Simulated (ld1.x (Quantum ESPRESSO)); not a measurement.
Scattering properties, TM potential for titanium (Ti)

```
Element                 : Ti
Generator               : ld1.x (Quantum ESPRESSO) 7.5
Type                    : norm-conserving Troullier–Martins (Kleinman–Bylander form)
Functional              : LDA (PZ)
Relativity              : scalar-relativistic
Frozen core             : [Ne]
Valence charge          : 12
Reference configuration : 3s2 3p6 3d2 4s1.75 4p0.25
Partial waves           : 3s (bound): rc 1.20 bohr; 3p (bound): rc 1.35 bohr; 3d (bound): rc 2.55 bohr
Local potential         : the d channel
Core correction         : Bessel-smoothed model core, default radius (core density twice the valence density)
```

Occupied shells without a wave of their own: 4p, 4s. They enter only through the test configuration that unscreens the potential, and ld1.x also counts them in the model core charge.

The phase is arctan(r·u′/u) with u = r·R(r), unwrapped; energies in Ry, scanned from -7 to 5 Ry. A pole is an energy at which the radial function vanishes at the test radius. The pseudo phase is shifted by a multiple of π to meet the all-electron one at the reference energy, and phase errors are pseudo minus all-electron; the curves can meet again beyond the range given. Levels narrower than the energy grid can be missing from the lists of poles.

```csv
channel,radius (bohr),reference energy (Ry),"poles, all-electron","poles, pseudo",unbroken range about the reference energy with phases within 0.05 rad,phase error 1 Ry above the reference energy (rad)
s,2.76,-4.60,"-4.58, 1.84","-4.58, 0.90",below -0.3,+0.004
p,2.76,-2.88,"-2.83, 2.69","-2.83, 2.76",below -0.7,+0.011
d,2.76,-0.35,"-0.12, 4.03",-0.11,below 0.4,+0.080
```

The potential misses its own reference levels by up to 0.3 eV. ld1.x takes every shell without a wave as core, so the model core holds the 4p, 4s electrons as well and exchange and correlation see them twice. This cancels in the reference configuration, but the file is broken for other ones, and its errors say nothing about a proper core correction.

Phases in the s channel:

```
E (Ry)  all-electron  pseudo
 -7.00         1.423   1.424
 -6.48         1.416   1.417
 -5.96         1.407   1.408
 -5.44         1.396   1.397
 -4.92         1.374   1.376
 -4.40        -1.736  -1.734
 -3.88        -1.770  -1.767
 -3.36        -1.794  -1.789
 -2.84        -1.822  -1.816
 -2.32        -1.862  -1.852
 -1.80        -1.925  -1.909
 -1.28        -2.040  -2.012
 -0.76        -2.324  -2.277
 -0.24        -3.271  -3.385
  0.28        -4.227  -4.413
  0.80        -4.517  -4.680
  1.32        -4.640  -4.825
  1.84        -4.713  -4.988
  2.36        -4.767  -5.373
  2.88        -4.818  -6.778
  3.40        -4.876  -7.474
  3.92        -4.956  -7.659
  4.44        -5.101  -7.744
  4.96        -5.489  -7.796
```

Time and hardware: the run behind this needed 1.7 s of wall time on one thread (processor not recorded).
